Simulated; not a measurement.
Species: Fe16+. Configuration: [Ne].

All-electron calculation, Dirac Kohn-Sham, relativistic LDA (MacDonald-Vosko exchange, VWN5 correlation), spin-unpolarised, spherical densities, finite nucleus; Fermi nuclear charge, rms radius 3.7377 fm. Program: a radial shooting solver on a logarithmic mesh with Libxc functionals.

Energy parts (hartree):
part                       energy
total                 -1145.25047
kinetic                1160.38792
electron-nucleus      -2506.47338
Hartree                 238.18711
exchange-correlation    -37.35212

Orbitals (lengths in bohr, moments of r in powers of bohr; r(max) is where P^2 peaks; r(90%) holds 90 % of the orbital's charge):
orbital  occ.  eigenvalue (hartree)       <r^4>  r(90%)   r(max)     <r^2>
1s1/2       2             -276.0905  0.00005475   0.105  0.03838  0.004617
2s1/2       2             -48.93802     0.01134   0.406   0.2213   0.08139
2p1/2       2             -45.08069    0.008155   0.374   0.1762   0.06404
2p3/2       4             -44.60589    0.008490   0.378   0.1787   0.06551

The highest occupied level is 2p3/2 at -1213.8 eV. The density falls to 0.001 e/bohr^3 at r = 0.89 bohr. Summed over all electrons, <r^2> = 0.5621 bohr^2, which gives a Langevin (diamagnetic) susceptibility term of -0.445 x 10^-6 cm^3/mol.

Time and hardware: the run behind this took 0.04 s of wall time on one thread (processor not recorded).
